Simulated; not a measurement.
Kinetic energies: the exact non-interacting value of the Kohn-Sham orbitals and orbital-free approximations, in hartree. Species: Rf3+ [Rn] 5f14 7s1; Pb3+ [Xe] 4f14 5d10 6s1; Br2+ [Ar] 3d10 4s2 4p3; S4+ [Ne] 3s2. Method: non-relativistic Kohn-Sham, r2SCAN, spin-polarised, spherical densities, point nucleus; meta-GGA in the generalised Kohn-Sham scheme; computed with a radial shooting solver on a logarithmic mesh with Libxc functionals. Every spin shell is full or empty, so the densities are truly spherical. Functionals are evaluated on that one density, not self-consistently.

exact: Rf3+ 34334.5; Pb3+ 19522.1; Br2+ 2571.49; S4+ 393.410
Thomas-Fermi: Rf3+ 32884; Pb3+ 18630; Br2+ 2419.0; S4+ 364.71
von Weizsacker: Rf3+ 11128; Pb3+ 6857.5; Br2+ 1205.4; S4+ 242.73
TF + vW: Rf3+ 44012; Pb3+ 25488; Br2+ 3624.3; S4+ 607.43
TF + vW/9: Rf3+ 34121; Pb3+ 19392; Br2+ 2552.9; S4+ 391.68
TF + vW/5: Rf3+ 35110; Pb3+ 20002; Br2+ 2660.0; S4+ 413.25
LC94: Rf3+ 34351; Pb3+ 19529; Br2+ 2572.4; S4+ 394.34
APBEK: Rf3+ 34356; Pb3+ 19534; Br2+ 2574.4; S4+ 394.84
revAPBEK: Rf3+ 34397; Pb3+ 19560; Br2+ 2580.1; S4+ 396.30
Perdew 92: Rf3+ 34123; Pb3+ 19394; Br2+ 2553.1; S4+ 391.73
Thakkar: Rf3+ 34048; Pb3+ 19371; Br2+ 2559.4; S4+ 393.56
Pearson: Rf3+ 34077; Pb3+ 19362; Br2+ 2543.6; S4+ 387.31
LKT: Rf3+ 39293; Pb3+ 22604; Br2+ 3139.5; S4+ 516.72
PG1: Rf3+ 38191; Pb3+ 21925; Br2+ 3020.7; S4+ 493.56
DePristo-Kress: Rf3+ 34270; Pb3+ 19486; Br2+ 2569.6; S4+ 393.88
Ernzerhof: Rf3+ 34183; Pb3+ 19433; Br2+ 2561.9; S4+ 394.28

Cost: 4 timed runs behind this took 0.1 to 0.31 s of wall time each, on one thread of Arm Neoverse V2. The hosts were shared with other jobs.
